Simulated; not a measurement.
Reactions of `CC1=CO1`.

Isolated molecules relaxed with PBE0-D4/def2-TZVP; ΔE leaves out vibrations. CBS: MP2 limit from def2 TZ/QZ plus the TZ coupled-cluster correction, frozen cores. This one scheme is used for every species, atoms too. Functionals use def2-TZVPP. No spin–orbit coupling; open shells (•) take unrestricted orbitals. Spin–orbit coupling would lower the free atoms: a little for C, O. For Ge outer-core shells are correlated without core-valence functions, so the limit isn't a true one: a few kJ/mol of doubt a bond, and 10 to 20 or more in all where bonds break to atoms. Scalar relativity is left out up to krypton. One conformer a species, not always the lowest.

| reaction | CCSD(T)/CBS(def2) (kJ/mol) |
| --- | --- |
| `CC1=CO1` → `OC1C=C1` | ? |
| `CC1=CO1` → 3 C• + 4 H• + O• | 3172 |
| `CC1=CO1` + SiH₄ → `[SiH3]C1=CO1` + CH₄ | -57 |
| `CC1=CO1` + GeH₄ → `[GeH3][C]1=CO1` + CH₄ | -36 |

Task: Fill in the missing values. (An estimate is asked.)

Result: The calculation gave: `CC1=CO1` → `OC1C=C1`: -108.4 kJ/mol.

Largest T1 diagnostic: 0.029, for `CC1=CO1`, so its coupled-cluster energy is less sure.

Wall-clock times of runs on species here (5 to 8 atoms): PBE0-D4/def2-TZVPP single point (7 runs), 0.25 to 2.8 s each; PBE0-D4/def2-TZVP vibrational analysis (7 runs), 1.7 s to 1.7 min each. They ran on 2 threads of various AMD EPYC, Arm Neoverse and Intel Xeon processors (where recorded). Some hosts were shared, so the times are rough. The program was a development build.
